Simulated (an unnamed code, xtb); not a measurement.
One start, two levels: MoF3Cl3, start shape: octahedral, trans Cl/Cl, Cl/F, F/F.

```xyz
7

Mo    -0.0033     0.0460    -0.0422
F      0.6303     1.3890     1.3715
F     -0.6369    -1.2971    -1.4559
F     -0.1115     1.5543    -1.4267
Cl    -2.3654     0.4745     0.6093
Cl     0.1280    -1.7841     1.6376
Cl     2.3588    -0.3826    -0.6937
```
Charge 0, spin multiplicity 1.

With GFN2-xTB in xtb the first stationary point (minimum) lies 178.3 kJ/mol below the start; the intended bonds are there, in a shape that is octahedral, trans Cl/Cl, Cl/F, F/F; point group C2v.

Q: What does B3LYP (VWN5)-D3(BJ)/def2-TZVP with def2 ECPs, restricted in the unnamed code give from the same start?

A: The same connectivity: the first stationary point (minimum) lies 238.0 kJ/mol below the start; the intended bonds are there, in a shape that is octahedral, trans Cl/Cl, Cl/F, F/F; point group C2v.
Bonds (Å): Mo1–F2 1.843, Mo1–F3 1.843, Mo1–F4 1.856, Mo1–Cl5 2.286, Mo1–Cl6 2.275, Mo1–Cl7 2.286; angles (°): F2–Mo1–F3 178.3, F2–Mo1–F4 89.1, F2–Mo1–Cl5 90.0, F2–Mo1–Cl6 90.9, F2–Mo1–Cl7 90.0, F3–Mo1–F4 89.1, F3–Mo1–Cl5 90.0, F3–Mo1–Cl6 90.9, F3–Mo1–Cl7 90.0, F4–Mo1–Cl5 88.0, F4–Mo1–Cl6 180.0, F4–Mo1–Cl7 88.0, Cl5–Mo1–Cl6 92.0, Cl5–Mo1–Cl7 176.0 (the first ones only).  Bonds are judged by distance (1.2 times the sum of covalent radii, 1.32 for bridging hydrogen, 1.5 where pieces are held stiffly; atoms across a flat four-ring of two O, N, S or halogen bridges, and doubly bridged s-block atoms, are not joined).
